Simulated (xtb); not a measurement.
xtb input (GFN-FF):

```bash
xtb mol.xyz --gfnff --opt tight --chrg 0 --uhf 0
```
mol.xyz:
```
2

Y     -0.00000000    -0.00000000    -1.21210621
Br     0.00000000     0.00000000     1.35063264
```

Output:

```
           -------------------------------------------------
          |                Calculation Setup                |
           -------------------------------------------------

          ==================== Thresholds ====================
          CN  :   150.00000
          rep :   500.00000
          disp:  2500.00000
          HB1 :   250.00000
          HB2 :   450.00000

          Pauling EN used:
          Z :35  EN :  2.96
          Z :39  EN :  1.22
          electric field strengths (au): 0.000

           -------------------------------------------------
          |           Force Field Initialization            |
           -------------------------------------------------

          distances ...
          ----------------------------------------
          generating topology and atomic info file ...
          pair mat ...
          computing topology distances matrix with Floyd-Warshall algo ...
          making topology EEQ charges ...
          #fragments for EEQ constrain: 1
          ----------------------------------------
          generating topology and atomic info file ...
          pair mat ...
          computing topology distances matrix with Floyd-Warshall algo ...
          making topology EEQ charges ...
          #fragments for EEQ constrain: 1
          rings ...
          # BATM   0
          # H in HB   0

  atom   neighbors  erfCN metchar sp-hybrid imet pi  qest     coordinates
    1  Y       1    0.98   0.01         1    2    0   0.348   -0.000000   -0.000000   -2.290549
    2  Br      1    0.98   0.00         0    0    0  -0.348    0.000000    0.000000    2.552326

          #atoms :   2
          #bonds :   1
          #angl  :   0
          #tors  :   0
          #nmol  :   1
          #optfrag :   1
           -------------------------------------------------
          |                   G F N - F F                   |
          |          A general generic force-field          |
          |                  Version 1.0.3                  |
           -------------------------------------------------
          Number of HB bonds (bound hydrogen)     0
          Number of HB bonds (unbound hydrogen)   0
          Number of XB bonds                      0

 E+G (total)                   0 d,  0 h,  0 min,  0.000 sec
 distance/D3 list               ...        0 min,  0.000 sec (  1.791%)
 non bonded repulsion           ...        0 min,  0.000 sec ( 10.136%)
 dCN                            ...        0 min,  0.000 sec (  2.747%)
[...]

........................................................................
.............................. CYCLE    6 ..............................
........................................................................
     iter. time                 ...        0 min,  0.000 sec
 * total energy  :    -0.2610561 Eh     change       -0.4458944E-07 Eh
   gradient norm :     0.0001012 Eh/α   predicted    -0.5841282E-07 (  31.00%)
   displ. norm   :     0.0002800 α      lambda       -0.2238279E-07
   maximum displ.:     0.0002800 α      in ANC's #1, #1, #1, ...

   *** GEOMETRY OPTIMIZATION CONVERGED AFTER 6 ITERATIONS ***

------------------------------------------------------------------------
 total energy gain   :        -0.0031898 Eh       -2.0016 kcal/mol
 total RMSD          :         0.0954348 a0        0.0505 Å
 total power (kW/mol):        -1.3957920 (step)********** (real)
------------------------------------------------------------------------

 ANCopt (total)                0 d,  0 h,  0 min,  0.000 sec
 optimizer setup                ...        0 min,  0.000 sec ( 11.481%)
 model hessian                  ...        0 min,  0.000 sec (  3.425%)
 ANC generation                 ...        0 min,  0.000 sec ( 12.804%)
 coordinate transformation      ...        0 min,  0.000 sec (  3.580%)
 single point calculation       ...        0 min,  0.000 sec ( 16.470%)
 optimization log               ...        0 min,  0.000 sec ( 11.577%)
 hessian update                 ...        0 min,  0.000 sec (  2.088%)
 rational function              ...        0 min,  0.000 sec ( 13.676%)

================
 final structure:
================
2
 xtb: 6.7.1
Y            0.00000000000000       -0.00000000000000       -1.16160429465928
Br           0.00000000000000        0.00000000000000        1.30013072465928
Note: The following floating-point exceptions are signalling: IEEE_UNDERFLOW_FLAG IEEE_DENORMAL
normal termination of xtb

 Bond Distances (Angstroems)
 ---------------------------
Y1-Br2=2.4617        Br2-Y1=2.4617
 Y  Br Rav=2.4617 sigma=0.0000  Rmin=2.4617  Rmax=2.4617     1

 selected bond angles (degree)
 --------------------

 selected dihedral angles (degree)
 ---------------------------------

           -------------------------------------------------
          |                Final Singlepoint                |
           -------------------------------------------------
         :::::::::::::::::::::::::::::::::::::::::::::::::::::
         ::                     SUMMARY                     ::
         :::::::::::::::::::::::::::::::::::::::::::::::::::::
         :: total energy              -0.261056095463 Eh    ::
         :: gradient norm              0.000101190733 Eh/a0 ::
         ::.................................................::
         :: bond energy               -0.196815162364 Eh    ::
         :: angle energy               0.000000000000 Eh    ::
         :: torsion energy             0.000000000000 Eh    ::
         :: repulsion energy           0.004772679818 Eh    ::
         :: electrostat energy        -0.068230324312 Eh    ::
         :: dispersion energy         -0.000783288605 Eh    ::
         :: HB energy                  0.000000000000 Eh    ::
         :: XB energy                  0.000000000000 Eh    ::
         :: bonded atm energy          0.000000000000 Eh    ::
         :: external energy            0.000000000000 Eh    ::
         :: add. restraining           0.000000000000 Eh    ::
         :: total charge               0.000000000000 e     ::
         :::::::::::::::::::::::::::::::::::::::::::::::::::::

           -------------------------------------------------
          |                Property Printout                |
           -------------------------------------------------

molecular dipole:
                 x           y           z       tot (Debye)
 q only:        0.000      -0.000      -1.673       4.251
           -------------------------------------------------
          |                Geometry Summary                 |
           -------------------------------------------------

      molecular mass/u    :      168.8093681
   center of mass at/Å    :        0.0000000      -0.0000000       0.0036232
  moments of inertia/u·Å² :       -0.1642340E-53   0.2550248E+03   0.2550248E+03
rotational constants/cm⁻¹ :       -0.1026440E+56   0.6610194E-01   0.6610194E-01

 * 1 selected distances

     #   Z          #   Z                                           value/Å
     0   0          0   0                                         0.0000000 (max)

 * 0 distinct bonds (by element types)

   Z      Z             #   av. dist./Å        max./Å        min./Å

optimized geometry written to: xtbopt.xyz

           -------------------------------------------------
          | TOTAL ENERGY               -0.261056095463 Eh   |
          | GRADIENT NORM               0.000101190733 Eh/α |
           -------------------------------------------------
########################################################################
[WARNING] Runtime exception occurred
-1- gfnff_setup: Could not read topology file.
########################################################################

------------------------------------------------------------------------
------------------------------------------------------------------------
 total:
 SCF:
 ANC optimizer:
```
